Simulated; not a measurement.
Reactions of C$_{2}$H$_{9}$InSi (`[CH3][InH][CH2][SiH3]`).

Gas-phase electronic energies from the program, PBE0-D4/def2-TZVP geometries. CBS: MP2 limit from def2 TZ/QZ plus the TZ coupled-cluster correction, frozen cores. This one scheme is used for every species. Functionals use def2-TZVPP. B3LYP here is the variant with VWN-RPA as its local correlation; programs differ in this. Elements past krypton have def2 core potentials. For As, In, Mg, Se outer-core shells are correlated without core-valence functions, which leaves a few kJ/mol of doubt a bond. Scalar relativity is left out up to krypton. Each species was taken in one conformer, which may not be the lowest.

```csv
reaction,B3LYP-D4 (kJ/mol),B2PLYP (kJ/mol),ωB97X-V (kJ/mol),CCSD(T)/CBS(def2) (kJ/mol)
`[CH3][InH][CH2][SiH3]` + `CSS[SiH3]` → `CSS[SiH2][SiH3]` + `[CH3][InH][CH3]`,2,8,5,10
`[CH3][InH][CH2][SiH3]` + `OCS` → `OCS[SiH3]` + `[CH3][InH][CH3]`,-53,-51,-50,-47
`[CH3][InH][CH2][SiH3]` + `[SiH3]Cl` → `[SiH3][SiH2]Cl` + `[CH3][InH][CH3]`,7,11,9,14
`[CH3][InH][CH2][SiH3]` + H₂Se → `[SiH3]C[SeH]` + `[CH3][InH2]`,39,42,39,49
`[CH3][InH][CH2][SiH3]` + ethanol → `CC[O][InH][CH3]` + `C[SiH3]`,-59,-57,-55,-52
`[CH3][InH][CH2][SiH3]` + `C[SiH2][AlH][F]` → `C[SiH2][Al]([F])[SiH3]` + `[CH3][InH][CH3]`,0,3,2,6
`[CH3][InH][CH2][SiH3]` + `N[AsH2]` → `N[AsH][SiH3]` + `[CH3][InH][CH3]`,-17,-15,-13,-11
`[CH3][InH][CH2][SiH3]` + `C[NH][AlH2]` → `C[N](C)[AlH2]` + `[SiH3][CH2][InH2]`,48,54,47,57
`[CH3][InH][CH2][SiH3]` + `[OH][Mg][N]([SiH3])[SiH3]` → `[SiH3][O][Mg][N]([SiH3])[SiH3]` + `[CH3][InH][CH3]`,-112,-115,-109,-110
`[CH3][InH][CH2][SiH3]` + PH₃ → `[CH3][InH][PH2]` + `C[SiH3]`,-70,-69,-66,-63
```

Largest T1 diagnostic: 0.015, for `CC[O][InH][CH3]`.

Wall times of runs on species here (3 to 15 atoms): PBE0-D4/def2-TZVPP single point (25 runs), 0.56 to 6.5 s each on 2 to 4 threads, plus one NVIDIA H100 GPU for 2 of the runs; PBE0-D4/def2-TZVP vibrational analysis (22 runs), 4.5 s to 5.2 min each on 2 to 4 threads, plus one NVIDIA H100 GPU for 2 of the runs. They ran on various AMD EPYC, Arm Neoverse and Intel Xeon processors (where recorded). Some hosts and some GPUs were shared, so the times are rough. The program was a development build.
